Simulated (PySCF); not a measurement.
**Mayer bond orders and bond lengths**

Compound: InMe2(nacnacH), C5H11InN2.
Cartesian coordinates in Å at the PBE0-D3(BJ)/def2-SVP level; atoms count from 1:
```
atom  x, y, z in Å
In1    0.8108    0.0167    0.5953
C2     0.4123    0.0122    2.7255
H3    -0.6703    0.1096    2.8958
H4     0.9233    0.8460    3.2307
H5     0.7549   -0.9259    3.1879
C6     2.6930    0.0370   -0.4785
H7     2.4971   -0.0431   -1.5579
H8     3.3378   -0.8016   -0.1752
H9     3.2433    0.9719   -0.2922
N10   -0.5331    1.4936   -0.3654
C11   -1.5728    1.2247   -1.1239
C12   -2.0641   -0.0344   -1.4900
C13   -1.5404   -1.2759   -1.1073
N14   -0.4934   -1.5083   -0.3472
H15   -0.3822    2.4904   -0.2447
H16   -2.1352    2.0819   -1.5271
H17   -2.9450   -0.0499   -2.1320
H18   -2.0815   -2.1523   -1.4977
H19   -0.3172   -2.4992   -0.2116
```

Bond orders from the PBE0/pcSseg-1 (def2-TZVP on In) density (PySCF). One conformer (not necessarily the lowest) at the PBE0-D3(BJ)/def2-SVP geometry, without solvent, vibrations or thermal averaging. Atoms past krypton carry effective core potentials; spin–orbit coupling is left out.

(1) Give the Mayer order of every bond, beside its length.

(2) Sum the orders of all bonds at each heavy atom with more than one neighbour.

Answers

(1) 
```json
{"bond": "In1–C2", "length (Å)": "2.167", "Mayer order": "0.942"}
{"bond": "In1–C6", "length (Å)": "2.167", "Mayer order": "0.943"}
{"bond": "In1–N10", "length (Å)": "2.216", "Mayer order": "0.404"}
{"bond": "In1–N14", "length (Å)": "2.217", "Mayer order": "0.404"}
{"bond": "C2–H3", "length (Å)": "1.100", "Mayer order": "0.941"}
{"bond": "C2–H4", "length (Å)": "1.101", "Mayer order": "0.944"}
{"bond": "C2–H5", "length (Å)": "1.101", "Mayer order": "0.942"}
{"bond": "C6–H7", "length (Å)": "1.100", "Mayer order": "0.941"}
{"bond": "C6–H8", "length (Å)": "1.100", "Mayer order": "0.944"}
{"bond": "C6–H9", "length (Å)": "1.101", "Mayer order": "0.942"}
{"bond": "N10–C11", "length (Å)": "1.315", "Mayer order": "1.547"}
{"bond": "N10–H15", "length (Å)": "1.015", "Mayer order": "0.910"}
{"bond": "C11–C12", "length (Å)": "1.400", "Mayer order": "1.401"}
{"bond": "C11–H16", "length (Å)": "1.102", "Mayer order": "0.945"}
{"bond": "C12–C13", "length (Å)": "1.401", "Mayer order": "1.399"}
{"bond": "C12–H17", "length (Å)": "1.090", "Mayer order": "0.952"}
{"bond": "C13–N14", "length (Å)": "1.315", "Mayer order": "1.548"}
{"bond": "C13–H18", "length (Å)": "1.102", "Mayer order": "0.945"}
{"bond": "N14–H19", "length (Å)": "1.016", "Mayer order": "0.910"}
```

(2) In1 2.693, C2 3.769, C6 3.770, N10 2.861, C11 3.893, C12 3.752, C13 3.892, N14 2.862. Orders between atoms that aren't bonded are not in these sums.

For a closed shell the Mayer order of atoms A and B is Σ (PS)μν (PS)νμ over the basis functions μ on A and ν on B, with P the density and S the overlap matrix.

The PBE0/pcSseg-1 In:def2-TZVP NMR shielding run behind this (19 atoms in its input) took 67 s (wall time) on one thread of Arm Neoverse V1, with a peak memory of 1.2 GiB. The host was shared with other jobs.
